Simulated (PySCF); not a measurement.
Al(H)2(OH)(OMe2) (C2H9AlO2), SMILES COC.[OH][AlH2] (of its parts, which are bonded in the computed structure), neutral, multiplicity 1. Atoms are numbered in the order given.

```xyz
14

Al    -0.7824     0.7279     0.7287
H     -0.3372     0.4994     2.2463
H     -2.2663     0.3040     0.2820
O     -0.0628     2.0524    -0.1416
H     -0.5930     2.6697    -0.6473
C      0.9041    -0.5328    -1.3873
O      0.3399    -0.6927    -0.0942
C      0.2924    -2.0188     0.3943
H      0.3026    -1.0732    -2.1367
H      0.8926     0.5469    -1.5819
H      1.9371    -0.9144    -1.3880
H      1.3061    -2.4494     0.4073
H     -0.3704    -2.6396    -0.2304
H     -0.0961    -1.9736     1.4203
```
Charge 0, spin multiplicity 1.

Geometry: PBE0-D3(BJ)/def2-SVP. The structure was generated by enumeration; whether it is a known compound was not checked.

All values below come from PBE0/def2-TZVP in PySCF.

ESP charges are fitted to the potential on shells at 1.4 to 2.0 van der Waals radii. Atomic charges (e):

```json
[
 {"atom": "Al1", "ESP fit": "0.73", "Löwdin": "-0.16", "Mulliken": "0.33", "IAO": "0.81"},
 {"atom": "H2", "ESP fit": "-0.29", "Löwdin": "-0.12", "Mulliken": "-0.15", "IAO": "-0.25"},
 {"atom": "H3", "ESP fit": "-0.33", "Löwdin": "-0.13", "Mulliken": "-0.17", "IAO": "-0.26"},
 {"atom": "O4", "ESP fit": "-0.78", "Löwdin": "-0.18", "Mulliken": "-0.62", "IAO": "-0.87"},
 {"atom": "H5", "ESP fit": "0.39", "Löwdin": "0.17", "Mulliken": "0.31", "IAO": "0.35"},
 {"atom": "C6", "ESP fit": "-0.38", "Löwdin": "-0.30", "Mulliken": "-0.22", "IAO": "-0.22"},
 {"atom": "O7", "ESP fit": "0.14", "Löwdin": "0.30", "Mulliken": "-0.14", "IAO": "-0.32"},
 {"atom": "C8", "ESP fit": "-0.50", "Löwdin": "-0.31", "Mulliken": "-0.23", "IAO": "-0.21"},
 {"atom": "H9", "ESP fit": "0.14", "Löwdin": "0.12", "Mulliken": "0.13", "IAO": "0.14"},
 {"atom": "H10", "ESP fit": "0.17", "Löwdin": "0.14", "Mulliken": "0.18", "IAO": "0.19"},
 {"atom": "H11", "ESP fit": "0.16", "Löwdin": "0.12", "Mulliken": "0.13", "IAO": "0.15"},
 {"atom": "H12", "ESP fit": "0.19", "Löwdin": "0.12", "Mulliken": "0.14", "IAO": "0.15"},
 {"atom": "H13", "ESP fit": "0.18", "Löwdin": "0.12", "Mulliken": "0.14", "IAO": "0.15"},
 {"atom": "H14", "ESP fit": "0.18", "Löwdin": "0.14", "Mulliken": "0.17", "IAO": "0.18"}
]
```
